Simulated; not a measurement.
All values below come from frozen-core CCSD(T)/cc-pVTZ // B3LYP-D3(BJ)/def2-TZVP.

Input:
```yaml
crystal:
  periodic: [false, false, false]
  atoms:
    - { symbol: F, position_ang: [1.522739, -0.242802, -0.000005] }
    - { symbol: Ga, position_ang: [-0.026194, 0.614338, -0.000001] }
    - { symbol: F, position_ang: [-1.496546, -0.371536, 0.000005] }
basis:
  gaussian: { orbitals: cc-pVTZ }
correlation:
  method: ccsd_t
magnetization:
  spin_polarized: true
  initial_magnetization: 1
```

Output:

```
WARN dft: RAYON_NUM_THREADS=2 ignored (pool sized by the plan → 2); use --threads N
Functional definition: HF
668 factors; integrals over basis functions are off by at most 6.7e-4 eV
mean field evaluation 1: about -57747.3383 eV, gradient 3.0e1 eV
mean field evaluation 2: about -57747.3460 eV, gradient 3.0e1 eV
mean field evaluation 4: about -57750.7202 eV, gradient 2.1e0 eV
mean field evaluation 8: about -57750.8163 eV, gradient 2.1e-1 eV
mean field evaluation 16: about -57750.7918 eV, gradient 8.6e-1 eV
mean field -57750.81711603 eV, -2122.3033841042 hartree, gradient 3.5e-6 eV, S^2 0.754504; 0 other end points of the search recorded, 0 dependent functions left out
11 core orbitals not correlated
reference -57750.81711603 eV, -2122.3033841042 hartree; 14, 13 occupied and 78, 79 virtual orbitals, 668 factors
second order -17.35019197 eV of doubles, -0.00000000 eV of singles
cycle   1  -16.68731536 eV  change    6.6e-1 eV  update   1.1e-1
cycle   2  -17.13384369 eV  change   -4.5e-1 eV  update   3.7e-2
cycle   3  -17.24290515 eV  change   -1.1e-1 eV  update   2.1e-2
cycle   4  -17.23429089 eV  change    8.6e-3 eV  update   6.7e-3
cycle   5  -17.22862607 eV  change    5.7e-3 eV  update   2.9e-3
cycle   6  -17.23074770 eV  change   -2.1e-3 eV  update   1.1e-3
cycle   7  -17.23096631 eV  change   -2.2e-4 eV  update   5.1e-4
cycle   8  -17.23086852 eV  change    9.8e-5 eV  update   2.0e-4
cycle   9  -17.23096923 eV  change   -1.0e-4 eV  update   9.5e-5
cycle  10  -17.23095613 eV  change    1.3e-5 eV  update   2.9e-5
perturbative correction -0.62026562 eV, -0.0227943411 hartree
Total energy: -57768.66833778 eV, -2122.9594044035 hartree
```

Cost: very roughly 19 core-seconds.
